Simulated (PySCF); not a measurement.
A series of related molecules.

All values: CAM-B3LYP/def2-SVPD (PySCF) at PBE0-D3(BJ)/def2-SVP geometries, gas phase, one conformer each. Core orbitals are frozen in the response; Δα² is half the sum of the squared differences of the principal polarisabilities. The calculation is non-relativistic, for bromine too.

Task: Rank by HOMO energy, lowest first.
A. `[SiH3]N([SiH3])[C@@H]1CBCCC1`
B. `C=CC[C@@H]1CBCCC1`
C. `C=C(C)[C@H]1CBCCC1`
D. `B1CCC[C@H](Br)C1`

Result: D (-9.03 eV), B (-8.64 eV), C (-8.31 eV), A (-8.16 eV).

Task: Rank by vertical ionisation energy (ΔSCF), highest first.
A. `C=C(C)[C@H]1CBCCC1`
B. `Br[C@@H]1CBCCC1`
C. `[SiH3]N([SiH3])[C@@H]1CBCCC1`
D. `CB(C)[C@H]1CBCCC1`
E. `B1CCC[C@@H](C2CC2)C1`

Result: B (9.99 eV), E (9.69 eV), D (9.32 eV), A (9.00 eV), C (8.59 eV).

Task: Rank by dipole moment, highest first.
A. `[CH3:1][O:2][CH2:3][C@H:4]1[CH2:5][BH:6][CH2:7][CH2:8][CH2:9]1` with C1–O2–C3–C4 -75°, O2–C3–C4–C5 179°, C3–C4–C5–B6 164°, C4–C5–B6–C7 -19°, C5–B6–C7–C8 19°, B6–C7–C8–C9 -38°
B. `[CH2:1]=[CH:2][CH2:3][C@@H:4]1[CH2:5][BH:6][CH2:7][CH2:8][CH2:9]1` with C1–C2–C3–C4 -121°, C2–C3–C4–C5 -172°, C3–C4–C5–B6 -165°, C4–C5–B6–C7 20°, C5–B6–C7–C8 -20°, B6–C7–C8–C9 38°
C. `[SiH3:1][N:2]([SiH3:3])[C@@H:4]1[CH2:5][BH:6][CH2:7][CH2:8][CH2:9]1` with Si1–N2–C4–C5 -107°, N2–C4–C5–B6 -166°, C4–C5–B6–C7 20°, C5–B6–C7–C8 -20°, B6–C7–C8–C9 39°
D. `[BH:1]1[CH2:2][CH2:3][CH2:4][C@@H:5]([CH:6]2[CH2:7][CH2:8]2)[CH2:9]1` with C4–C5–C6–C7 -82°, C9–B1–C2–C3 20°, B1–C2–C3–C4 -39°, C2–C3–C4–C5 60°, C3–C4–C5–C6 175°
E. `[Br:1][C@@H:2]1[CH2:3][BH:4][CH2:5][CH2:6][CH2:7]1` with Br1–C2–C3–B4 -164°, C2–C3–B4–C5 19°, C3–B4–C5–C6 -19°, B4–C5–C6–C7 39°

Result: E (2.48 D), C (1.14 D), A (0.95 D), D (0.46 D), B (0.18 D).

All values together:

| SMILES | formula | μ (D) | HOMO (eV) | LUMO (eV) | α (Å³) | Δα (Å³) | electrons | α per electron (Å³) | ΔSCF removal energy (eV) |
| --- | --- | --- | --- | --- | --- | --- | --- | --- | --- |
| [SiH3]N([SiH3])[C@@H]1CBCCC1 | C5H16BNSi2 | 1.14 | -8.16 | 0.22 | 19.23 | 3.90 | 86 | 0.224 | 8.59 |
| C=CC[C@@H]1CBCCC1 | C8H15B | 0.18 | -8.64 | 0.39 | 15.87 | 5.21 | 68 | 0.233 | 9.39 |
| C=C(C)[C@H]1CBCCC1 | C8H15B | 0.34 | -8.31 | 0.35 | 15.72 | 4.27 | 68 | 0.231 | 9.00 |
| B1CCC[C@@H](C2CC2)C1 | C8H15B | 0.46 | -9.05 | 0.42 | 15.24 | 4.21 | 68 | 0.224 | 9.69 |
| CB(C)[C@H]1CBCCC1 | C7H16B2 | 0.49 | -8.73 | 0.38 | 15.99 | 3.77 | 68 | 0.235 | 9.32 |
| COC[C@H]1CBCCC1 | C7H15BO | 0.95 | -8.68 | 0.34 | 14.71 | 3.63 | 70 | 0.210 | 9.40 |
| Br[C@@H]1CBCCC1 | C5H10BBr | 2.48 | -9.03 | 0.01 | 13.78 | 5.12 | 80 | 0.172 | 9.99 |

Conformers: `[SiH3:1][N:2]([SiH3:3])[C@@H:4]1[CH2:5][BH:6][CH2:7][CH2:8][CH2:9]1` with Si1–N2–C4–C5 -107°, N2–C4–C5–B6 -166°, C4–C5–B6–C7 20°, C5–B6–C7–C8 -20°, B6–C7–C8–C9 39°; `[CH2:1]=[CH:2][CH2:3][C@@H:4]1[CH2:5][BH:6][CH2:7][CH2:8][CH2:9]1` with C1–C2–C3–C4 -121°, C2–C3–C4–C5 -172°, C3–C4–C5–B6 -165°, C4–C5–B6–C7 20°, C5–B6–C7–C8 -20°, B6–C7–C8–C9 38°; `[CH2:1]=[C:2]([CH3:3])[C@H:4]1[CH2:5][BH:6][CH2:7][CH2:8][CH2:9]1` with C1–C2–C4–C5 -112°, C2–C4–C5–B6 166°, C4–C5–B6–C7 -17°, C5–B6–C7–C8 17°, B6–C7–C8–C9 -38°; `[BH:1]1[CH2:2][CH2:3][CH2:4][C@@H:5]([CH:6]2[CH2:7][CH2:8]2)[CH2:9]1` with C4–C5–C6–C7 -82°, C9–B1–C2–C3 20°, B1–C2–C3–C4 -39°, C2–C3–C4–C5 60°, C3–C4–C5–C6 175°; `[CH3:1][B:2]([CH3:3])[C@H:4]1[CH2:5][BH:6][CH2:7][CH2:8][CH2:9]1` with C1–B2–C4–C5 -93°, B2–C4–C5–B6 165°, C4–C5–B6–C7 -20°, C5–B6–C7–C8 19°, B6–C7–C8–C9 -38°; `[CH3:1][O:2][CH2:3][C@H:4]1[CH2:5][BH:6][CH2:7][CH2:8][CH2:9]1` with C1–O2–C3–C4 -75°, O2–C3–C4–C5 179°, C3–C4–C5–B6 164°, C4–C5–B6–C7 -19°, C5–B6–C7–C8 19°, B6–C7–C8–C9 -38°; `[Br:1][C@@H:2]1[CH2:3][BH:4][CH2:5][CH2:6][CH2:7]1` with Br1–C2–C3–B4 -164°, C2–C3–B4–C5 19°, C3–B4–C5–C6 -19°, B4–C5–C6–C7 39°.

Task: By how much does the ΔSCF value exceed −ε(HOMO) over the species that have both?

Result: By 0.43 to 0.96 eV, 0.68 eV on average, over 7 species.

Time and hardware: 7 timed runs behind this (TDDFT CAM-B3LYP/def2-SVPD; inputs of 17 to 25 atoms) took 4.3 to 12 min of wall time each (median 8.4 min), on one thread of Arm Neoverse V1 or Arm Neoverse V2. The hosts were shared, so the times are rough.
